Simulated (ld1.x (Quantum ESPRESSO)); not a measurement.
**Transferability test, TM potential for titanium (Ti)**

Ti (Z = 22), norm-conserving Troullier–Martins (Kleinman–Bylander form), made with ld1.x (Quantum ESPRESSO) 7.5 (PBE, scalar-relativistic). Core [Ne], reference 3s2 3p6 3d2 4s2 4p0. Waves: 3p (bound): rc 1.75 bohr; 3d (bound): rc 2.00 bohr; 3s (bound): rc 1.70 bohr. Local part: the s channel. Core correction: Bessel-smoothed model core inside 1.70 bohr.

Occupied shells without a wave of their own: 4s. They enter only through the test configuration that unscreens the potential, and ld1.x also counts them in the model core charge.

Energies are relative to the spin-unpolarised reference configuration 3s2 3p6 3d2 4s2 4p0; without spin polarisation the order of configurations can differ from experiment.

ld1.x takes every shell without a wave as core, so the model core holds the 4s electrons as well and exchange and correlation see them twice. This cancels in the reference configuration, but the file is broken for other ones, and its errors say nothing about a proper core correction.

```
  valence configuration  charge  ΔE all-electron (eV)  error AE − PS (meV)
    3s2 3p6 3d2 4s1 4p0      +1                 7.347                -1176
    3s2 3p6 3d2 4s0 4p0      +2                20.919                -3336
    3s2 3p6 3d1 4s0 4p0      +3                47.867                -4943
    3s2 3p5 3d2 4s2 4p0      +1                45.557                  +66
    3s2 3p6 3d0 4s0 4p0      +4                91.153                -6223
3s2 3p6 3d2.5 4s1.5 4p0       0                 0.353                 -326
    3s2 3p6 3d1 4s2 4p0      +1                 9.745                  +78
```

These tests converged, but a pseudo level misses the all-electron one widely, so the file describes the atom poorly there or has found another state: 3s2 3p6 3d2 4s0 4p0: empty 4s by 2.7 eV; 3s2 3p6 3d1 4s0 4p0: empty 4s by 3.8 eV (a node warning on the way); 3s2 3p6 3d0 4s0 4p0: empty 4s by 5.2 eV.

The potential misses its own reference levels by up to 0.8 eV.

Run time: the run behind this needed 1.5 s on one thread (processor not recorded).
